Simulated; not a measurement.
Reactions of C4H5F (`C=C=CCF`).

Computed with an electronic-structure code on PBE0-D4/def2-TZVP structures; ΔE is electronic, products minus reactants. CBS: MP2 limit from def2 TZ/QZ plus the TZ coupled-cluster correction, frozen cores. This one scheme is used for every species. DFT in def2-TZVPP. Each species was taken in one conformer, which may not be the lowest.

| reaction | CCSD(T)/CBS(def2) (eV) |
| --- | --- |
| `C=C=CCF` → `CC1(F)C=C1` | ? |
| `C=C=CCF` → `C=C=C` + `[CH]F` | ? |
| `C=C=CCF` → `C=C/C=C\F` | -0.65 |
| `C=C=CCF` + H₂ → `C=C=CC` + H–F | -1.13 |
| `C=C=CCF` + `NC=O` → `O=CNCF` + `C=C=C` | 0.09 |
| `C=C=CCF` + `BN` → `BNC=C=C` + `CF` | 0.31 |
| `C=C=CCF` → `C#CC(C)F` | -0.01 |

Question: Fill in the missing values. (Estimate.)

Answer: Computed: `C=C=CCF` → `CC1(F)C=C1`: +0.46 eV; `C=C=CCF` → `C=C=C` + `[CH]F`: +3.88 eV.

Largest T1 diagnostic: 0.018, for `[CH]F`.

Wall-clock times of runs on species here: PBE0-D4/def2-TZVP vibrational analysis (13 runs), 0.15 s to 3.4 min each. They ran on 2 to 4 threads of various AMD EPYC, Arm Neoverse and Intel Xeon processors (where recorded). Some shared hosts; development build.
